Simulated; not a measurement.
Results of a calculation; reference values are marked as such.
Hs2+, configuration [Rn] 5f14 6d5 7s0.75 7p0.25 (fractional occupations, a model configuration).

Level of theory: Dirac Kohn-Sham, LDA (Slater exchange, Perdew-Wang correlation), spin-unpolarised, spherical densities, point nucleus; open shells fill j = l - 1/2 first (a radial shooting solver on a logarithmic mesh with Libxc functionals).

Energy parts (eV):
total: -1168534.70
kinetic: 1631308.91
electron-nucleus: -3202178.98
Hartree: 419557.28
exchange-correlation: -17221.91

Orbitals (lengths in bohr, moments of r in powers of bohr):
| orbital | occ. | eigenvalue (eV) | <r> |
|---|---|---|---|
| 1s1/2 | 2 | -174388.4 | 0.01045 |
| 2s1/2 | 2 | -34826.36 | 0.04299 |
| 2p1/2 | 2 | -33707.91 | 0.03383 |
| 2p3/2 | 4 | -24850.57 | 0.04656 |
| 3s1/2 | 2 | -9236.428 | 0.1135 |
| 3p1/2 | 2 | -8737.829 | 0.1056 |
| 3p3/2 | 4 | -6613.202 | 0.1283 |
| 3d3/2 | 4 | -5894.317 | 0.1095 |
| 3d5/2 | 6 | -5516.322 | 0.1158 |
| 4s1/2 | 2 | -2589.289 | 0.2440 |
| 4p1/2 | 2 | -2356.810 | 0.2404 |
| 4p3/2 | 4 | -1760.318 | 0.2825 |
| 4d3/2 | 4 | -1415.029 | 0.2743 |
| 4d5/2 | 6 | -1315.520 | 0.2857 |
| 4f5/2 | 6 | -860.8873 | 0.2656 |
| 4f7/2 | 8 | -832.0696 | 0.2709 |
| 5s1/2 | 2 | -656.4658 | 0.4865 |
| 5p1/2 | 2 | -556.5351 | 0.4974 |
| 5p3/2 | 4 | -390.2758 | 0.5825 |
| 5d3/2 | 4 | -249.6374 | 0.6225 |
| 5d5/2 | 6 | -225.7892 | 0.6493 |
| 5f5/2 | 6 | -63.6391 | 0.7937 |
| 5f7/2 | 8 | -59.1410 | 0.8145 |
| 6s1/2 | 2 | -123.8446 | 1.025 |
| 6p1/2 | 2 | -90.5826 | 1.111 |
| 6p3/2 | 4 | -59.7224 | 1.358 |
| 6d3/2 | 4 | -24.4254 | 1.836 |
| 6d5/2 | 1 | -22.1756 | 1.954 |
| 7s1/2 | 0.75 | -24.1426 | 2.494 |
| 7p1/2 | 0.25 | -17.1278 | 2.926 |
| 7p3/2 | 0 | -13.4142 | 3.515 |

The highest occupied level is 7p1/2 at -17.128 eV. The density falls to 0.001 e/bohr^3 at r = 4.02 bohr.

Run on one thread of a shared host, so times are rough (Intel(R) Xeon(R) Platinum 8488C): 0.24 s of CPU time, 0.27 s wall, 14 iterations on 2626 mesh points.
